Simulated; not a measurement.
The numbers below are computed, except where a source is named.
In3+, 46 electrons, occupied as [Ar] 3d10 4s1.5 4p6 4d10 4f0.5 (fractional occupations, a model configuration).

Code: a radial shooting solver on a logarithmic mesh with Libxc functionals. Model: Dirac Kohn-Sham, BLYP, spin-unpolarised, spherical densities, point nucleus; open shells fill j = l - 1/2 first.

Energy parts (eV):
part                       energy
total                 -159983.131
kinetic                168110.841
electron-nucleus      -386579.407
Hartree                 62823.343
exchange-correlation    -4337.909

Orbitals (lengths in bohr, moments of r in powers of bohr; <r^-3> diverges for s and p1/2; r(max) is where P^2 peaks):
1s1/2: occ. 2; eigenvalue (eV) -27779.52; <1/r> 51.87; <r^4> 3.716e-06; r(max) 0.01921; small-component weight 3.23e-02
2s1/2: occ. 2; eigenvalue (eV) -4189.748; <1/r> 12.00; <r^4> 0.0006499; r(max) 0.1087; small-component weight 6.82e-03
2p1/2: occ. 2; eigenvalue (eV) -3910.082; <1/r> 11.98; <r^4> 0.0004203; r(max) 0.08382; small-component weight 6.84e-03
2p3/2: occ. 4; eigenvalue (eV) -3699.066; <1/r> 11.19; <r^-3> 4021; <r^4> 0.0004907; r(max) 0.08825; small-component weight 6.54e-03
3s1/2: occ. 2; eigenvalue (eV) -824.7769; <1/r> 4.227; <r^4> 0.02952; r(max) 0.3157; small-component weight 1.95e-03
3p1/2: occ. 2; eigenvalue (eV) -711.9029; <1/r> 4.135; <r^4> 0.02883; r(max) 0.3020; small-component weight 1.90e-03
3p3/2: occ. 4; eigenvalue (eV) -673.7863; <1/r> 3.942; <r^-3> 739.8; <r^4> 0.03257; r(max) 0.3122; small-component weight 1.82e-03
3d3/2: occ. 4; eigenvalue (eV) -474.0187; <1/r> 3.786; <r^-3> 115.4; <r^4> 0.02833; r(max) 0.2564; small-component weight 1.70e-03
3d5/2: occ. 6; eigenvalue (eV) -466.2075; <1/r> 3.736; <r^-3> 108.0; <r^4> 0.02944; r(max) 0.2593; small-component weight 1.68e-03
4s1/2: occ. 1.5; eigenvalue (eV) -155.1995; <1/r> 1.652; <r^4> 0.9688; r(max) 0.7684; small-component weight 5.22e-04
4p1/2: occ. 2; eigenvalue (eV) -118.1346; <1/r> 1.536; <r^4> 1.293; r(max) 0.7969; small-component weight 4.64e-04
4p3/2: occ. 4; eigenvalue (eV) -111.3481; <1/r> 1.474; <r^-3> 131.7; <r^4> 1.473; r(max) 0.8214; small-component weight 4.39e-04
4d3/2: occ. 4; eigenvalue (eV) -53.5168; <1/r> 1.190; <r^-3> 14.09; <r^4> 3.893; r(max) 0.9148; small-component weight 3.02e-04
4d5/2: occ. 6; eigenvalue (eV) -52.5865; <1/r> 1.175; <r^-3> 13.06; <r^4> 4.082; r(max) 0.9243; small-component weight 2.96e-04
5s1/2: occ. 0; eigenvalue (eV) -36.0012; <1/r> 0.5960; <r^4> 41.02; r(max) 1.950; small-component weight 9.25e-05
5p1/2: occ. 0; eigenvalue (eV) -27.7931; <1/r> 0.5149; <r^4> 72.13; r(max) 2.219; small-component weight 7.13e-05
5p3/2: occ. 0; eigenvalue (eV) -26.9889; <1/r> 0.4997; <r^-3> 15.75; <r^4> 79.93; r(max) 2.286; small-component weight 6.83e-05
4f5/2: occ. 0.5; eigenvalue (eV) -11.1779; <1/r> 0.3072; <r^-3> 0.08785; <r^4> 565.4; r(max) 3.505; small-component weight 2.22e-05
4f7/2: occ. 0; eigenvalue (eV) -11.1748; <1/r> 0.3068; <r^-3> 0.08702; <r^4> 566.5; r(max) 3.507; small-component weight 2.22e-05

The highest occupied level is 4f5/2 at -11.178 eV. The configuration is held as typed, so some empty levels lie below it. Summed over all electrons, <r^2> = 33.69 bohr^2, which gives a Langevin (diamagnetic) susceptibility term of -26.7 x 10^-6 cm^3/mol.

The calculation behind this needed 0.19 s (wall time) on one thread (processor not recorded).
